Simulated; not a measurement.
The manganese ion Mn18+, 7 electrons, occupied as [He] 2s2 2p3.

Calculated with a radial shooting solver on a logarithmic mesh with Libxc functionals: scalar-relativistic Kohn-Sham, PBE, spin-unpolarised, spherical densities, point nucleus.

Energy parts (eV):
| part | energy |
|---|---|
| total | -24978.038 |
| kinetic | 25319.233 |
| electron-nucleus | -53027.664 |
| Hartree | 3523.302 |
| exchange-correlation | -792.909 |

Orbitals (lengths in bohr, moments of r in powers of bohr; <r^-3> diverges for s and p1/2; r(max) is where P^2 peaks):
orbital,occ.,eigenvalue (eV),<r^2>,<r^-3>,r(max),<r^4>
1s,2,-7303.661,0.004950,-,0.03983,0.00006273
2s,2,-1467.883,0.08116,-,0.2241,0.01108
2p,3,-1379.245,0.06315,487.7,0.1789,0.007717
3s,0,-588.1898,0.4562,-,0.6023,0.3018
3p,0,-560.6001,0.4303,123.6,0.5770,0.2781

The highest occupied level is 2p at -1379.2 eV. For comparison, the ionisation energy in NIST's Atomic Spectra Database is 1431 eV (semi-empirical). In exact Kohn-Sham theory the highest level is minus the ionisation energy, but local and semilocal functionals leave it too shallow, through self-interaction and a potential that decays too fast; potentials with the right tail come closer. The density falls to 0.001 e/bohr^3 at r = 0.85 bohr.

Beside tabulated values, note that spin-unpolarised runs miss the spin-polarisation part of the exchange energy of open shells.

The calculation behind this took 0.06 s of wall time on one thread (processor not recorded).
